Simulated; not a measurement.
Reactions of CH5FOSSi, SMILES `CO[SiH](F)S`.

Computed with an electronic-structure code on PBE0-D4/def2-TZVP structures; ΔE is electronic, products minus reactants. CBS: MP2 limit from def2 TZ/QZ plus the TZ coupled-cluster correction, frozen cores. This one scheme is used for every species, atoms too. DFT in def2-TZVPP. Open shells (•) are unrestricted, without spin–orbit coupling. Spin–orbit coupling would lower the free atoms: a little for Cl. Elements past krypton have def2 core potentials. Bonds to Ge, I are less sure, by a few kJ/mol each and by 10 to 20 or more in all where they break to atoms, as the def2 sets lack core-valence functions. Scalar relativity is left out up to krypton. One conformer a species, not always the lowest.

| reaction | CCSD(T)/CBS(def2) (kJ/mol) |
| --- | --- |
| `CO[SiH](F)S` + HI → `F[SiH](S)I` + CH₃OH | 25 |
| `CO[SiH](F)S` + `F[C](F)F`• → `CO[Si](F)S`• + `FC(F)F` | -61 |
| `CO[SiH](F)S` + H₂O → `CO[SiH](O)F` + H₂S | -56 |
| `CO[SiH](F)S` → `C[O]`• + `F[SiH]S`• | 523 |
| `CO[SiH](F)S` + Cl• → `CO[Si](F)S`• + HCl | ? |
| `CO[SiH](F)S` + H₂O → `CO[SiH](O)S` + H–F | ? |
| `CO[SiH](F)S` + `[OH][GeH3]` → `CO[SiH](F)[O][GeH3]` + H₂S | -80 |
| `CO[SiH](F)S` + `C=CC(C)Cl` → `CO[SiH2]S` + `C=CC(C)(F)Cl` | 223 |
| `CO[SiH](F)S` + H₂ → `CO[SiH2]S` + H–F | 134 |
| `CO[SiH](F)S` + `O=C[SiH](O)S` → `F[SiH](S)S` + `CO[SiH](O)C=O` | ? |

Problem. Fill in the missing values. (An estimate is asked.)

Solution. Computed: `CO[SiH](F)S` + Cl• → `CO[Si](F)S`• + HCl: -33.1 kJ/mol; `CO[SiH](F)S` + H₂O → `CO[SiH](O)S` + H–F: +39.4 kJ/mol; `CO[SiH](F)S` + `O=C[SiH](O)S` → `F[SiH](S)S` + `CO[SiH](O)C=O`: +5.7 kJ/mol.

Largest T1 diagnostic: 0.019, for `C[O]`•.

Wall times of runs on species here (2 to 13 atoms): PBE0-D4/def2-TZVPP single point (24 runs), 0.05 to 8 s each on 2 to 4 threads, plus one NVIDIA H100 GPU for one of the runs; PBE0-D4/def2-TZVP vibrational analysis (19 runs), 0.15 s to 2.8 min each on 2 to 4 threads, plus one NVIDIA H100 GPU for 2 of the runs. They ran on various AMD EPYC, Arm Neoverse and Intel Xeon processors (where recorded). Some hosts and some GPUs were shared, and the program was a development build.
